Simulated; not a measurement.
Kinetic energies: the exact non-interacting value of the Kohn-Sham orbitals and orbital-free approximations, in hartree. Species: Sr [Kr] 5s2; Ag+ [Kr] 4d10. Method: non-relativistic Kohn-Sham, PBE, spin-polarised, spherical densities, point nucleus; computed with a radial shooting solver on a logarithmic mesh with Libxc functionals. Every spin shell is full or empty, so the densities are truly spherical. Functionals are evaluated on that one density, not self-consistently.

| functional | Sr | Ag+ |
|---|---|---|
| exact | 3131.29 | 5197.12 |
| Thomas-Fermi | 2950.9 | 4917.2 |
| von Weizsacker | 1425.5 | 2204.1 |
| TF + vW | 4376.4 | 7121.3 |
| TF + vW/9 | 3109.3 | 5162.1 |
| TF + vW/5 | 3236.0 | 5358.0 |
| LC94 | 3133.1 | 5201.0 |
| APBEK | 3135.4 | 5204.0 |
| revAPBEK | 3141.9 | 5213.6 |
| Perdew 92 | 3109.6 | 5162.6 |
| Thakkar | 3116.2 | 5168.9 |
| Pearson | 3099.3 | 5148.7 |
| LKT | 3799.4 | 6218.6 |
| DePristo-Kress | 3129.3 | 5193.0 |
| Ernzerhof | 3119.6 | 5177.1 |

Timing: of two timed runs behind this, the shorter took 0.28 s of wall time and the longer 0.31 s, on one thread (processor not recorded).
